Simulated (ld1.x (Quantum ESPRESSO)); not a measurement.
**polonium (Po) TM: all-electron and pseudo phase curves**

ld1.x (Quantum ESPRESSO) 7.5 input, shortened:

```
&input
   title='Po', zed=84., rel=2, dft='BP', iswitch=3,
   config='[Xe] 4f14 5d10 6s2 6p3.5', rel_dist='average'
 /
 &inputp
   pseudotype=2, tm=.true., lloc=1,
   nlcc=.false.
 /
2
6S  1  0   2.00   0.00  1.45  1.45  0.0
6P  2  1   3.50   0.00  1.75  1.75  0.0
 &test
   configts(1)='6s2 6p3.5'
 /
```

Open shells are filled in proportion to 2j + 1 (rel_dist='average').

The phase is arctan(r·u′/u) with u = r·R(r), unwrapped; energies in Ry, scanned from -4 to 5 Ry. A pole is an energy at which the radial function vanishes at the test radius. The pseudo phase is shifted by a multiple of π to meet the all-electron one at the reference energy, and phase errors are pseudo minus all-electron; the curves can meet again beyond the range given. Levels narrower than the energy grid can be missing from the lists of poles.

For each channel, where are the poles, and over which energies does the pseudopotential scatter like the atom?

```json
{"channel": "s", "radius (bohr)": "1.89", "reference energy (Ry)": "-1.53", "poles, all-electron": "3.43", "poles, pseudo": "4.55", "unbroken range about the reference energy with phases within 0.05 rad": "the whole range", "phase error 1 Ry above the reference energy (rad)": "+0.013"}
{"channel": "p1/2", "radius (bohr)": "1.89", "reference energy (Ry)": "-0.83", "poles, all-electron": "none", "poles, pseudo": "3.14", "unbroken range about the reference energy with phases within 0.05 rad": "not even at the reference energy", "phase error 1 Ry above the reference energy (rad)": "+0.752"}
{"channel": "p3/2", "radius (bohr)": "1.89", "reference energy (Ry)": "-0.63", "poles, all-electron": "none", "poles, pseudo": "3.14", "unbroken range about the reference energy with phases within 0.05 rad": "not even at the reference energy", "phase error 1 Ry above the reference energy (rad)": "-0.264"}
```

Note: ghost state, extra bound levels that the all-electron valence spectrum of the same l lacks: s at -137.2 eV. A true bound ghost makes a file unfit for plane-wave use. The potential misses its own reference levels by up to 2.1 eV, so it is not fit for use.

Phases in the p3/2 channel:

| E (Ry) | all-electron | pseudo |
| --- | --- | --- |
| -4.00 | 1.294 | 1.252 |
| -3.52 | 1.268 | 1.227 |
| -3.04 | 1.238 | 1.196 |
| -2.56 | 1.200 | 1.156 |
| -2.08 | 1.151 | 1.104 |
| -1.60 | 1.087 | 1.033 |
| -1.12 | 0.995 | 0.929 |
| -0.64 | 0.859 | 0.767 |
| -0.16 | 0.642 | 0.493 |
| 0.32 | 0.293 | 0.040 |
| 0.80 | -0.187 | -0.517 |
| 1.28 | -0.633 | -0.939 |
| 1.76 | -0.932 | -1.194 |
| 2.24 | -1.117 | -1.358 |
| 2.72 | -1.236 | -1.478 |
| 3.20 | -1.317 | -1.583 |
| 3.68 | -1.375 | -1.694 |
| 4.16 | -1.420 | -1.847 |
| 4.64 | -1.455 | -2.131 |

The phases are scanned on a grid, which can step over a narrow ghost, so a range of agreement may be shorter than given.

Cost: the calculation behind this took 5.1 s (wall time) on one thread (processor not recorded).
